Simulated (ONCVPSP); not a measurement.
**Configuration tests for At (Z = 85) (ONCV)**

ONCVPSP 4.0.1 input, shortened (lines: element, Z, core and valence counts, functional; n l f; lmax; l rc ep ncon nbas qcut; lloc lpopt rc5 dvloc0; l nproj debl; icmod fcfact rcfact), LDA (Perdew-Wang 92), scalar-relativistic:

```
  At 85.00   10    5  -001012      upf
    1    0    2.00
    2    0    2.00
    2    1    6.00
    3    0    2.00
    3    1    6.00
    3    2   10.00
    4    0    2.00
    4    1    6.00
    4    2   10.00
    4    3   14.00
    5    0    2.00
    5    1    6.00
    5    2   10.00
    6    0    1.50
    6    1    5.50
    2
    0    1.50    0.00    4    8    8.80
    1    1.35    0.00    4    8    8.20
    2    1.05    0.00    5    8    9.00
    4    5    0.75    3.00
    0    2    3.60
    1    2    1.40
    2    2    3.30
    3    4.75    1.30
```

Energies are relative to the spin-unpolarised reference configuration 5s2 5p6 5d10 6s1.5 6p5.5; without spin polarisation the order of configurations can differ from experiment.

(1) Give the all-electron excitation energy and the error of the potential for: 5s2 5p6 5d10 6s2 6p5; 5s2 5p6 5d10 6s2 6p4; 5s2 5p6 5d10 6s2 6p3; 5s2 5p6 5d10 6s1 6p5.

Note: ghosts flagged at negative energy: s at -165.0 eV; GHOST(+) flagged for p at 205.9 eV. A true bound ghost makes a file unfit for plane-wave use.

Results:

(1)

```csv
valence configuration,charge,ΔE all-electron (eV),error AE − PS (meV)
5s2 5p6 5d10 6s2 6p5,0,-6.450,+0.7
5s2 5p6 5d10 6s2 6p4,+1,4.237,-3.9
5s2 5p6 5d10 6s2 6p3,+2,23.194,-13
5s2 5p6 5d10 6s1 6p5,+1,17.882,-6.7
```

Cost: the ONCVPSP run behind this took 4.6 s (wall time) on one thread (processor not recorded). The command was `oncvpsp.x < At.dat > At.out`.
